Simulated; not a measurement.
Cu(IMe)F (C₅H₈CuFN₂), 17 atoms. Hardware: 4 threads of Intel Xeon Platinum 8259CL on a shared host.

The 6-31G sets use Cartesian d functions.

(1) How many basis functions does each of these runs have, and roughly what does it cost? HF/STO-3G, charge 0 singlet, energy; BLYP-D4/def2-SVP, charge -1 doublet at the geometry of the charge 0 singlet, energy, from earlier orbitals; BLYP-D4/def2-TZVP, charge 1 doublet at the geometry of the charge 0 singlet, energy, from earlier orbitals; r2SCAN-D4/def2-TZVP, charge 0 singlet, energy, from earlier orbitals; PBE0-D4/def2-TZVP, charge 1 doublet at the geometry of the charge 0 singlet, energy; PBE-D4/def2-TZVP, charge 1 doublet, energy, from earlier orbitals; BLYP-D4/def2-TZVP, charge 0 singlet, energy, from earlier orbitals; PBE-D4/def2-SVP, charge 0 singlet, energy, from earlier orbitals; HF/6-31G, charge 0 singlet, energy; PBE-D4/def2-TZVP, charge 0 triplet at the geometry of the charge 0 singlet, energy, from earlier orbitals; BHLYP-D4/def2-TZVP, charge 0 singlet, energy, from earlier orbitals; PBE0-D4/def2-TZVP, charge 0 singlet, energy and forces, from earlier orbitals.

Answers

(1) Other jobs shared the machine, so times can vary by a factor of up to 3. A dash marks memory too small to be measured apart from the calling script's.

```json
{"run": "HF/6-31G, charge 0 singlet, energy", "functions": "117", "fitting or Cholesky vectors": "1518", "wall time": "2.7 s", "peak host memory (GiB)": "–"}
{"run": "HF/STO-3G, charge 0 singlet, energy", "functions": "66", "fitting or Cholesky vectors": "843", "wall time": "2.9 s", "peak host memory (GiB)": "–"}
{"run": "PBE-D4/def2-SVP, charge 0 singlet, energy, from earlier orbitals", "functions": "183", "fitting or Cholesky vectors": "2130", "wall time": "4.5 s", "peak host memory (GiB)": "–"}
{"run": "BLYP-D4/def2-TZVP, charge 0 singlet, energy, from earlier orbitals", "functions": "341", "fitting or Cholesky vectors": "2171", "wall time": "9 s", "peak host memory (GiB)": "0.67"}
{"run": "r2SCAN-D4/def2-TZVP, charge 0 singlet, energy, from earlier orbitals", "functions": "341", "fitting or Cholesky vectors": "2171", "wall time": "13 s", "peak host memory (GiB)": "0.73"}
{"run": "BHLYP-D4/def2-TZVP, charge 0 singlet, energy, from earlier orbitals", "functions": "341", "fitting or Cholesky vectors": "2538", "wall time": "18 s", "peak host memory (GiB)": "1.4"}
{"run": "BLYP-D4/def2-SVP, charge -1 doublet at the geometry of the charge 0 singlet, energy, from earlier orbitals", "functions": "183", "fitting or Cholesky vectors": "2130", "wall time": "19 s", "peak host memory (GiB)": "0.68"}
{"run": "PBE0-D4/def2-TZVP, charge 0 singlet, energy and forces, from earlier orbitals", "functions": "341", "fitting or Cholesky vectors": "2260", "wall time": "28 s", "peak host memory (GiB)": "1.4"}
{"run": "PBE-D4/def2-TZVP, charge 1 doublet, energy, from earlier orbitals", "functions": "341", "fitting or Cholesky vectors": "2171", "wall time": "38 s", "peak host memory (GiB)": "1.7"}
{"run": "BLYP-D4/def2-TZVP, charge 1 doublet at the geometry of the charge 0 singlet, energy, from earlier orbitals", "functions": "341", "fitting or Cholesky vectors": "2171", "wall time": "39 s", "peak host memory (GiB)": "1.7"}
{"run": "PBE-D4/def2-TZVP, charge 0 triplet at the geometry of the charge 0 singlet, energy, from earlier orbitals", "functions": "341", "fitting or Cholesky vectors": "2171", "wall time": "41 s", "peak host memory (GiB)": "1.7"}
{"run": "PBE0-D4/def2-TZVP, charge 1 doublet at the geometry of the charge 0 singlet, energy", "functions": "341", "fitting or Cholesky vectors": "2476", "wall time": "96 s", "peak host memory (GiB)": "2.1"}
```
